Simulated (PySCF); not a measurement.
Two species compared at the same levels of theory.

First species: cis-Si(NCMe)2Cl4, C₄H₆Cl₄N₂Si.
SMILES: `CC#N->[Si](Cl)(Cl)(Cl)(Cl)<-N#CC`

Second species: C3H11AsSi.
InChI=1S/C3H11AsSi/c1-3(2)5-4/h3H,4-5H2,1-2H3

Levels: wB97X-D/def2-SVPD for dipole moment, HOMO energy, LUMO energy, HOMO–LUMO gap, static isotropic polarisability and electronic spatial extent ⟨r²⟩ about the centre of nuclear charge; TDDFT wB97X-D/def2-SVPD for lowest singlet excitation; TDA wB97X-D/def2-SVPD for lowest triplet excitation (Tamm–Dancoff); PBE0-D3(BJ)/def2-SVP for rotational constant A and rotational constant C. Geometries: PBE0-D3(BJ)/def2-SVP. All species are isolated and taken at one optimised geometry, non-relativistic unless stated. Electronic properties by PySCF.

The conformers computed, where there is a choice (atom-mapped SMILES and torsion angles):
- `[CH3:1][CH:2]([CH3:3])[SiH2:4][AsH2:5]`: C1–C2–Si4–As5 62°, H–As5–Si4–C2 78°, H–As5–Si4–C2 170°

(1) Which of the two has the higher dipole moment, and by how much?

(2) Which has the higher rotational constant C?

(3) Which of the two has the higher ⟨r²⟩, and by how much?

(4) Which of the two has the higher HOMO energy, and by how much?

(5) Which has the higher HOMO–LUMO gap?

(6) Which of the two has the higher LUMO energy, and by how much?

(7) Which has the higher static isotropic polarisability?

(8) Which has the higher rotational constant A?

## Answers

(1) The first: 11.82 D against 1.09 D, a difference of 10.73 D.

(2) The second: 1.138 GHz against 0.392 GHz, a difference of 0.746 GHz.

(3) The first: 3269 bohr² against 1139 bohr², a difference of 2130 bohr².

(4) The second: -9.01 eV against -9.15 eV, a difference of 0.14 eV.

(5) The second: 10.75 eV against 9.82 eV, a difference of 0.93 eV.

(6) The second: 1.74 eV against 0.67 eV, a difference of 1.07 eV.

(7) The first: 142.3 au against 99.4 au, a difference of 42.9 au.

(8) The second: 3.761 GHz against 0.581 GHz, a difference of 3.180 GHz.

On the first: In wavenumbers S1 is 47000 cm⁻¹ (1 eV = 8065.54 cm⁻¹). No computed singlet falls in the visible range (750 to 380 nm, 1.65 to 3.26 eV); S1 lies 2.57 eV above its blue end.

On the second: The 10 singlets span 6.30 to 8.25 eV, and their oscillator strengths add up to 0.69. No computed singlet falls in the visible range (750 to 380 nm, 1.65 to 3.26 eV); S1 lies 3.04 eV above its blue end. The calculation is non-relativistic and has no spin–orbit coupling, an omission that weighs most on arsenic.

Wall time of the runs with 16 to 17 atoms in the input: TDDFT wB97X-D/def2-SVPD (2 runs), 60 s to 2.2 min each; PBE0-D3(BJ)/def2-SVP geometry optimisation (2 runs), 2.3 to 2.5 min each. They ran on 1 to 2 threads of Arm Neoverse V1 or Intel Xeon 6975P-C. Each time covers all that its run computed. The hosts were shared with other jobs.
